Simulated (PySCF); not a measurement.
## Relativistic effects on the NMR shieldings of SnH2Me(OEt) (SMILES [H][Sn]([H])([CH3])[O]CC)

Bonds: Sn1-C4 2.135 Å, Sn1-O8 1.996 Å, O8-C9 1.398 Å, C9-C10 1.514 Å. Sn1 carries H2, H3; C4 carries H5, H6, H7; C9 carries H11, H12; C10 carries H13, H14, H15.

Calculated values (PySCF 2.14.0): GIAO shieldings, PBE0/pcSseg-1 (x2c-TZVPall-2c with s functions decontracted on Sn), no solvent, finite nuclei, PBE0-D3(BJ)/def2-SVP geometry.

Equivalent atoms are averaged.

Isotropic shieldings, scalar-relativistic X2C:
```json
{"atoms": "Sn1", "σ (ppm)": "2616"}
{"atoms": "O8", "σ (ppm)": "302.8"}
{"atoms": "C4", "σ (ppm)": "191.8"}
{"atoms": "C9", "σ (ppm)": "118.2"}
{"atoms": "C10", "σ (ppm)": "162.0"}
{"atoms": "H2/H3", "σ (ppm)": "25.85"}
{"atoms": "H5/H6/H7", "σ (ppm)": "30.83"}
{"atoms": "H11/H12", "σ (ppm)": "27.49"}
{"atoms": "H13/H14/H15", "σ (ppm)": "30.03"}
```

**Question.** Give the shieldings of the two-component calculation and the changes.

**Answer.** 
```tsv
atoms	place against the nearest atom past Zn	spin change	σ, full (ppm)
Sn1	itself	+838	3453
O8	bonded	+6.7	309.6
C4	bonded	-0.6	191.2
C9	2 bonds away	+0.4	118.6
C10	3 bonds away	+0.3	162.3
H2/H3	bonded	-1.61	24.24
H5/H6/H7	2 bonds away	-0.12	30.71
H11/H12	3 bonds away	-0.01	27.49
H13/H14/H15	4 bonds away	+0.03	30.06
```

Spin change: spin–orbit X2C less spin-free X2C; at a heavy nucleus it also holds the spin-dependent field terms, which shield all compounds of the element alike (a few ppm at F already). Among H and C the largest spin change is at H2/H3 (bonded): deshielded by 1.61 ppm, so its chemical shift rises against a spin-free estimate.

**Question.** How much does spin–orbit coupling lower the total energy, and what happens to the HOMO–LUMO gap?

**Answer.** With screened-nuclear spin–orbit coupling the energy falls by 22.5 eV, nearly all of it in the cores of the heavy atoms; the gap goes from 7.38 to 7.37 eV.

Of two timed runs behind this (inputs of 15 atoms), the shorter took 56 s of wall time and the longer 2.8 min, on one thread of Arm Neoverse V1. The hosts were shared with other jobs, which can slow a run.
